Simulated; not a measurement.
All-electron atom: the plutonium ion Pu87+ in [He] 2s2 2p3. Calculated with a radial shooting solver on a logarithmic mesh with Libxc functionals: scalar-relativistic Kohn-Sham, PBE, spin-polarised, spherical densities, finite nucleus; open shells are filled with parallel spins first (spin-orbit coupling, left out, can overturn this in heavy ions); Fermi nuclear charge, rms radius 5.8948 fm.

Normalised radial functions P(r) = r R(r), r in bohr:

r	2s up
0.001021	1.2937
0.001237	1.4520
0.001487	1.6129
0.001787	1.7800
0.002148	1.9488
0.002603	2.1197
0.003129	2.2686
0.003761	2.3903
0.004521	2.4684
0.005434	2.4825
0.006584	2.4030
0.007914	2.2090
0.009513	1.8729
0.01143	1.3724
0.01385	0.6630
0.01665	-0.1871
0.02002	-1.1658
0.02406	-2.1985
0.02916	-3.2127
0.03505	-3.9802
0.04212	-4.4074
0.05063	-4.3990
0.06135	-3.9175
0.07375	-3.1101
0.08864	-2.1611
0.1066	-1.2867
0.1291	-0.6167
0.1552	-0.2442
0.1865	-0.0746

2s up: eigenvalue -32796 eV, 1 radial node at r = 0.0160 bohr, <r> = 0.0542 bohr, 90 % of the charge inside 0.0844 bohr.

The run behind this took 0.07 s of wall time on one thread (processor not recorded).
